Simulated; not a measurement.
Reactions of `N[SiH](F)CO`.

Program: an electronic-structure code. Geometries: PBE0-D4/def2-TZVP. ΔE: electronic, gas phase. CCSD(T)/CBS is the MP2 limit (def2-TZVPP, def2-QZVPP) plus CCSD(T) − MP2 in def2-TZVPP, frozen cores. This one scheme is used for every species. Double bonds are as drawn, so ΔE can hold a change between cis and trans. Functionals use def2-TZVPP. Elements past krypton have def2 core potentials. For Br, Ge, Zr outer-core shells are correlated without core-valence functions, which leaves a few kJ/mol of doubt a bond. Scalar relativity is left out up to krypton. One conformer a species, not always the lowest.

| reaction | CCSD/CBS(def2) (eV) | PBE0-D4 (eV) | r2SCAN-D4 (eV) | ωB97X-V (eV) | CCSD(T)/CBS(def2) (eV) |
| --- | --- | --- | --- | --- | --- |
| `N[SiH](F)CO` + `COB(O)OC` → `OC[SiH](O)F` + `COB(N)OC` | -0.08 | -0.09 | -0.12 | -0.08 | -0.09 |
| `N[SiH](F)CO` + `[NH2][GeH2][O]BF` → `[NH2][GeH2][O][SiH](N)F` + `OCBF` | 0.05 | 0.09 | 0.05 | 0.08 | 0.06 |
| `N[SiH](F)CO` + `[Cl][Zn][Br]` → `N[SiH](Br)CO` + `[F][Zn][Cl]` | 1.33 | 1.24 | 1.24 | 1.27 | 1.28 |
| `N[SiH](F)CO` + `[CH3][Zr]([NH2])([NH2])[NH2]` → `C[SiH](F)CO` + `[NH2][Zr]([NH2])([NH2])[NH2]` | -0.36 | -0.40 | -0.41 | -0.39 | -0.37 |
| `N[SiH](F)CO` + `PS` → `OCSP` + `N[SiH2]F` | 0.28 | 0.23 | 0.22 | 0.26 | 0.24 |
| `N[SiH](F)CO` + `N[SiH](N)F` → `N[Si@H](F)N[Si@H](N)F` + CH₃OH | -0.93 | -0.91 | -0.94 | -0.91 | -0.94 |
| `N[SiH](F)CO` + `N#CO` → `N#COCO` + `N[SiH2]F` | 0.35 | 0.33 | 0.28 | 0.29 | 0.34 |
| `N[SiH](F)CO` + `O/C=[N]/[ZnH]` → `N[SiH](F)/N=C/O` + `O[CH2][ZnH]` | -0.05 | -0.08 | -0.08 | -0.05 | -0.05 |
| `N[SiH](F)CO` + CH₃SH → `CS[SiH](N)F` + CH₃OH | -0.78 | -0.81 | -0.82 | -0.76 | -0.79 |
| `N[SiH](F)CO` + `C[SiH](N)O` → `C[Si@H](N)[Si@@H](N)F` + `OCO` | 1.71 | 1.46 | 1.59 | 1.57 | 1.68 |

Largest T1 diagnostic: 0.017, for `O/C=[N]/[ZnH]`.

Wall-clock times of runs on species here (3 to 15 atoms): PBE0-D4/def2-TZVPP single point (29 runs), 0.35 to 7 s each on 2 to 8 threads, plus one NVIDIA H100 GPU for 4 of the runs; PBE0-D4/def2-TZVP vibrational analysis (20 runs), 7.5 s to 4.5 min each on 2 to 8 threads, plus one NVIDIA H100 GPU for one of the runs. They ran on various AMD EPYC, Arm Neoverse and Intel Xeon processors (where recorded). Some hosts and some GPUs were shared with other jobs. The program was a development build.
